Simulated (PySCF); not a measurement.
Someone meant to run R2SCAN/def2-SVP (PySCF) on C2H5O, doublet, at a GFN2-xTB geometry.

Input for PySCF:
```python
from pyscf import gto, scf, dft

mol = gto.Mole()
mol.atom = '''
    C     1.047024   -0.592239   -0.007778
    C    -0.033474    0.487246   -0.001258
    O    -1.283881    0.104237    0.011538
    H     0.146305    1.197116    0.849888
    H     0.130490    1.191616   -0.860131
    H     2.036772   -0.143996   -0.018373
    H     0.946215   -1.221511    0.873826
    H     0.929965   -1.227162   -0.883301
'''
mol.basis = 'def2-svp'
mol.charge = 0
mol.spin = 1
mol.verbose = 4
mol.build()

mf = dft.UKS(mol)
mf.xc = 'r2scan'
mf.max_cycle = 4
mf.kernel()
mf.analyze()
```

What the program printed (banner, timings and long lists left out):

```
spin_pop of  3 H 2px       0.00002
spin_pop of  3 H 2py       0.00016
spin_pop of  3 H 2pz       0.00001
spin_pop of  4 H 1s        0.09762
spin_pop of  4 H 2s        0.00056
spin_pop of  4 H 2px       0.00002
spin_pop of  4 H 2py       0.00016
spin_pop of  4 H 2pz       0.00001
spin_pop of  5 H 1s       -0.00090
spin_pop of  5 H 2s       -0.00008
spin_pop of  5 H 2px       0.00000
spin_pop of  5 H 2py      -0.00000
spin_pop of  5 H 2pz      -0.00000
spin_pop of  6 H 1s        0.00379
spin_pop of  6 H 2s        0.00011
spin_pop of  6 H 2px       0.00000
spin_pop of  6 H 2py      -0.00000
spin_pop of  6 H 2pz       0.00000
spin_pop of  7 H 1s        0.00379
spin_pop of  7 H 2s        0.00011
spin_pop of  7 H 2px       0.00000
spin_pop of  7 H 2py      -0.00000
spin_pop of  7 H 2pz       0.00000
 ** Mulliken Spin Density (per atom)  **
spin density of  0 C =     -0.00844
spin density of  1 C =     -0.03604
spin density of  2 O =      0.84094
spin density of  3 H =      0.09837
spin density of  4 H =      0.09837
spin density of  5 H =     -0.00098
spin density of  6 H =      0.00390
spin density of  7 H =      0.00390
 ** Mulliken pop alpha/beta on meta-lowdin orthogonal AOs **
 ** Mulliken pop       alpha | beta **
In total            13.00000 | 12.00000
 ** Mulliken atomic charges   ( Nelec_alpha | Nelec_beta ) **
charge of  0C =     -0.39940  (     3.19548      3.20392 )
charge of  1C =      0.03903  (     2.96246      2.99850 )
charge of  2O =     -0.24543  (     4.54318      3.70225 )
charge of  3H =      0.11826  (     0.49005      0.39169 )
charge of  4H =      0.11826  (     0.49005      0.39169 )
charge of  5H =      0.11711  (     0.44095      0.44194 )
charge of  6H =      0.12608  (     0.43891      0.43501 )
charge of  7H =      0.12608  (     0.43891      0.43501 )
Dipole moment(X, Y, Z, Debye):  1.59013,  0.61977, -0.01670
```

Task: What went wrong, and how is it mended?

Result: max_cycle is too small for the SCF. The run doesn't converge: `SCF not converged.`. Mend: leave the default of 50.
```diff
 mf.xc = 'r2scan'
-mf.max_cycle = 4
 mf.kernel()
```
The mended run converges to -154.16036 Eh.
